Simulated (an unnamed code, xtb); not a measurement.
Two isomers of AlBFHSe

Structure I is `FB[Se][Al]`, a singlet and structure II is `[F][AlH][B]=[Se]`, a singlet. Both are isolated molecules in the gas phase, relaxed with PBE0-D3(BJ)/def2-SVP; the shapes shown needn't be the lowest conformers.

I (Å):

| atom | x (Å) | y (Å) | z (Å) |
| --- | --- | --- | --- |
| Al | -0.0381 | -1.9208 | 3.0950 |
| B | -2.1629 | -2.1364 | 0.9714 |
| F | -1.1206 | -2.9775 | 0.8226 |
| Se | -2.1923 | -0.9224 | 2.4656 |
| H | -3.0381 | -2.1914 | 0.1438 |

II (Å):

```xyz
5

Al   -2.4701   -2.0290    1.0942
B    -0.5868   -1.9696    2.0160
F    -3.3072   -3.4678    1.1604
Se    0.9773   -1.8921    2.7721
H    -3.1630   -0.8290    0.3435
```

Energies in hartree; the thermal terms are from PBE0-D3(BJ)/def2-SVP harmonic frequencies (ideal gas, rigid rotor, one conformer each, 298.15 K, 1 atm) and include the zero-point energy:

|  | I | II |
| --- | --- | --- |
| E, CCSD(T)/def2-TZVP | −2767.339168 | −2767.329966 |
| zero-point energy | 0.016513 | 0.013879 |
| H(298 K) − E | 0.022842 | 0.020261 |
| G(298 K) − E | −0.014381 | −0.016749 |

**Question.** Work out ΔE, ΔE₀, ΔH and ΔG for I → II in kJ/mol (1 Eh = 2625.50 kJ/mol) and the equilibrium ratio [II]/[I].

**Answer.** 1. ΔE = −2767.329966 − (−2767.339168) = +0.009202 Eh = +24.16 kJ/mol.
2. ΔE₀ = ΔE + ΔZPE = +0.009202 + (−0.002634) Eh = +17.24 kJ/mol.
3. ΔH = ΔE + (−0.002581) Eh = +17.38 kJ/mol.
4. ΔG = ΔE + (−0.002368) Eh = +17.94 kJ/mol, so ΔS = (ΔH − ΔG)/T = −1.9 J/(mol K).
5. kT = 0.9442 mEh, so K = [II]/[I] = exp(−ΔG/kT) = exp(−7.24) ≈ 7.2 × 10^−4.

Structure I is favoured at this temperature. An error of 4 kJ/mol in ΔG would change K by a factor of 5. Mirror images and further conformers aren't counted.

As drawn, II has 1 Al–F, 1 Al–B, 1 B=Se, 1 Al–H in place of 1 B–F, 1 B–Se, 1 Al–Se, 1 B–H.

Other levels gave ΔE = +58.6 (PBE0-D3(BJ)/def2-SVP); +39.2 (HF/def2-TZVP); +16.0 (MP2/def2-TZVP) kJ/mol. The correlated steps freeze 16 core orbitals; the filled d shell of Se is correlated, in a basis made for valence electrons. Programs: unnamed code.
